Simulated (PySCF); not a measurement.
Point groups of optimised structures. Method used: PBE0-D3(BJ)/def2-SVP geometry optimisation, gas phase in PySCF 2.14.0. The symmetry is that of the one conformer found, every atom within 0.08 Å of its image; none is proved a minimum here.

Task: `[O:1]=[C:2]=[N:3][c:4]1[cH:5][cH:6][cH:7][cH:8][cH:9]1` with C2–N3–C4–C5 179° (phenyl isocyanate): symmetry, top, dipole?

Result: Cs; near-prolate asymmetric top; symmetry number 1; 2 operations, which sort the 14 atoms into 14 sets; dipole 2.39 D, in the ab plane, which is the mirror.

Task: `[cH:1]1[cH:2][cH:3][n:4]2[cH:5][n:6][cH:7][c:8]2[cH:9]1`: symmetry, top, dipole?

Result: Cs; asymmetric top; symmetry number 1; 2 operations, which sort the 15 atoms into 15 sets; dipole 3.37 D, in the ab plane, which is the mirror; A, B, C = 4064, 1687, 1192 MHz; heavy atoms equivalent by symmetry: none.

Task: `[OH:1][B:2]([OH:3])[F:4]` with H–O1–B2–O3 180°, O1–B2–O3–H 180° (fluorodihydroxyborane): symmetry, top, dipole?

Result: C2v; asymmetric top; symmetry number 2; 4 operations, which sort the 6 atoms into 4 sets; dipole 1.43 D, along b, the twofold axis; A, B, C = 10341, 9889, 5055 MHz.

Cost: 3 timed runs behind this (PBE0-D3(BJ)/def2-SVP geometry optimisation; inputs of 6 to 15 atoms) took 5 s to 1.7 min of wall time each, on one thread of Arm Neoverse V1 (where recorded). Some hosts were shared with other jobs.
